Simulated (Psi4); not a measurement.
Someone meant to run WB97X/6-31G* (Psi4) on CH6Si, charge +1, doublet, at a GFN2-xTB geometry (a state made from the parent by changing its charge; the spin is typed, not shown lowest).

Psi4 was given this input:
```
memory 2 GB

molecule {
1 2
Si   -0.66071676    0.06118779    0.05089248
C     1.28483350   -0.12038824   -0.09427836
H    -0.92510580   -1.15386917   -0.76598053
H    -0.61261775    1.54818426    0.04226087
H    -1.85540522   -0.06611071    0.93836651
H     1.56233549   -1.15194564    0.11557473
H     1.75878512    0.54673493    0.62368605
H     1.61304188    0.14270665   -1.10073220
}

set {
  basis 6-31g*
}

energy('wb97x')
print_variables()
```

It wrote (shortened):

```
  Energy threshold   = 1.00e-06
  Density threshold  = 1.00e-06
  Integral threshold = 1.00e-12

  ==> Primary Basis <==

  Basis Set: 6-31G*
    Blend: 6-31G*
    Number of shells: 26
    Number of basis functions: 46
    Number of Cartesian functions: 46
    Spherical Harmonics?: false
    Max angular momentum: 2

Traceback (most recent call last):
  File "psi4", line 375, in <module>
  File "<string>", line 28, in <module>
  File "site-packages/psi4/driver/driver.py", line 533, in energy
  File "site-packages/psi4/driver/procrouting/proc.py", line 2760, in run_scf
  File "site-packages/psi4/driver/procrouting/proc.py", line 1939, in scf_helper
  File "site-packages/psi4/driver/procrouting/proc.py", line 1438, in scf_wavefunction_factory

RuntimeError:
Fatal Error: RHF: RHF reference is only for singlets.
The most recent 5 function calls were:

psi::PsiException::PsiException(std::__cxx11::basic_string<char, std::char_traits<char>, std::allocator<char> >, char const*, int)

Printing out the relevant lines from the Psithon --> Python processed input file:
    H     1.75878512    0.54673493    0.62368605
    H     1.61304188    0.14270665   -1.10073220
    """)
    core.IO.set_default_namespace("")
    core.set_global_option("BASIS", "6-31g*")
--> energy('wb97x')
    print_variables()

!----------------------------------------------------------------------------------!
!                                                                                  !
! Fatal Error: RHF: RHF reference is only for singlets.                            !
! The most recent 5 function calls were:                                           !
! psi::PsiException::PsiException(std::__cxx11::basic_string<char,                 !
!     std::char_traits<char>, std::allocator<char> >, char const*, int)            !
!                                                                                  !
!----------------------------------------------------------------------------------!
```

Question: Diagnose this run.

Answer: The reference was left at its restricted default for an open shell. The program stops before any SCF cycle: `Fatal Error: RHF: RHF reference is only for singlets.`. Mend: set reference uhf or uks.
```diff
   basis 6-31g*
+  reference uks
 }
```
The mended run converges to -330.74752 Eh.
